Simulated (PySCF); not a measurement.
NICS in isomers of C5H6N2O2.

NICS = −σ at a ghost point: NICS(0) at the centroid of the ring atoms, NICS(1) 1 Å to either side along the normal of their mean plane, zz for the tensor component along that normal. Level: GIAO PBE0/pcSseg-1 (PySCF, non-relativistic, gas phase) on the GFN2-xTB geometries, one conformer each. Atom numbers follow the mapped SMILES.

Question: Order these rings by mean NICS(1)zz, lowest (most negative) first (ppm).
A. ring C4–N5–N6–C7–O9 in `[CH3:1][C:2](=[O:3])[c:4]1[n:5][n:6][c:7]([CH3:8])[o:9]1`
B. ring N5–C6–C7–C8–N9 in `[O:1]=[CH:2][O:3][CH2:4][n:5]1[cH:6][cH:7][cH:8][n:9]1`
C. ring C2–C3–N4–C5–N9 in `[CH3:1][c:2]1[cH:3][nH:4][c:5]([C:6](=[O:7])[OH:8])[n:9]1`

Answer: B (-31.1), C (-29.0), A (-26.2).

| SMILES | ring | NICS(0) | NICS(1) | NICS(1)zz | HOMA | rms pucker (Å) | ring atoms with four or more neighbours |
| --- | --- | --- | --- | --- | --- | --- | --- |
| O=COCn1cccn1 | 5-membered ring with 2 N; formal bonds all aromatic | -13.6 | -12.1 | -31.1 | 0.93 | 0.00 | 0 |
| Cc1c[nH]c(C(=O)O)n1 | 5-membered ring with 2 N; formal bonds all aromatic | -12.6 | -11.3 | -29.0 | 0.96 | 0.00 | 0 |
| CC(=O)c1nnc(C)o1 | 5-membered ring with 2 N and O; formal bonds all aromatic | -9.7 | -10.7 | -26.2 | 0.50 | 0.00 | 0 |

NICS(0) gives the same order. The isotropic NICS(1) gives the same order. HOMA uses Krygowski's 1993 parameters. NICS(1) and NICS(1)zz are means over the two faces.

Cost: 3 timed runs behind this (PBE0/pcSseg-1 NMR shielding; inputs of 15 atoms) took 23 to 34 s of wall time each, on one thread of Arm Neoverse V1 (where recorded). Some machines were shared, so the times are rough.
